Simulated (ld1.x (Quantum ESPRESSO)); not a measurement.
Building the PAW potential for oxygen (O) (PBE, non-relativistic).

- Element: oxygen (O)
- Generator: ld1.x (Quantum ESPRESSO) 7.5
- Type: PAW
- Functional: PBE
- Relativity: non-relativistic
- Frozen core: none
- Valence charge: 8
- Reference configuration: 1s2 2s2 2p3.5 (charge +0.5)
- Partial waves: 1s (bound): rcut 0.30, rcutus 0.40 bohr; 2s (bound): rcut 0.30, rcutus 0.40 bohr; 2p (bound): rcut 1.70, rcutus 2.10 bohr; 2p channel at -0.7 Ry: rcut 1.70, rcutus 2.10 bohr; 3d channel at 0.3 Ry: rc 1.70 bohr
- Local potential: the d channel
- Core correction: none
- Augmentation charge: PSQ, inside the norm-conserving radii

All-electron outer shells of the reference configuration (PBE, non-relativistic, ld1.x):

```csv
shell,level (eV),outermost node (bohr),outermost maximum (bohr)
1s,-522.99,–,0.13
2s,-31.34,0.28,0.87
2p,-16.28,–,0.81
```

**Question.** Does the generator finish with these settings?

**Answer.** Yes, a potential is produced.

**Question.** Is the overlap operator S = 1 + Σ q|β⟩⟨β| positive definite (Bessel basis up to 400 Ry)?

**Answer.** Yes: its lowest eigenvalue is 0.29 (s channel).

Test run stopped at test 1 of 7 (negative rho).

A Bessel basis up to 400 Ry misses an occupied level by 0.13 Ry, so cutoffs and ghosts were not judged.

Run time: the run behind this took 0.63 s of wall time on one thread (processor not recorded).
